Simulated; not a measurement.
Polarisabilities and homonuclear dispersion coefficients (atomic units). Code: a radial shooting solver on a logarithmic mesh with Libxc functionals. Model: scalar-relativistic Kohn-Sham, LB94 model potential, spin-polarised, spherical densities, finite nucleus; open shells are filled with parallel spins first (spin-orbit coupling, left out, can overturn this in heavy ions); Fermi nuclear charge, rms radius of each element as measured or else 0.836 A^(1/3) + 0.57 fm. Response by self-consistent Sternheimer equations with the Hartree and adiabatic LDA kernel, the relativistic mass of each level held fixed and spin-orbit coupling left out. For heavy and open-shell atoms this level of theory can miss by tens of per cent. "Uncoupled" leaves out the induced potential. Quadrupole and octupole values are given only where no p, d or f shell is open.

species      configuration  alpha1 (bohr^3)  alpha1, uncoupled     C6  recommended alpha1
V3+               [Ar] 3d2            2.213              3.008  5.741                   -
Ge       [Ar] 3d10 4s2 4p2            38.02              53.15  308.5            40 +/- 1
Th            [Rn] 6d2 7s2            119.6              217.1   2023          217 +/- 54
Si            [Ne] 3s2 3p2            39.95              58.95  321.9        37.3 +/- 0.7
Am2+              [Rn] 5f7            13.31              33.63      -                   -
La            [Xe] 5d1 6s2            151.0              289.0   2454          215 +/- 20
Co+               [Ar] 3d8            7.325              9.738  25.48                   -
Ru            [Kr] 4d7 5s1            44.43              75.66  383.1           72 +/- 10
Po+               [Hg] 6p3            24.91              39.04      -                   -

Recommended values: Schwerdtfeger and Nagle, table of static dipole polarisabilities (2023 update), measured or computed.

Time and hardware: 9 timed runs behind this took 0.44 to 3.3 s of wall time each (median 1.5 s), on one thread (processor not recorded).
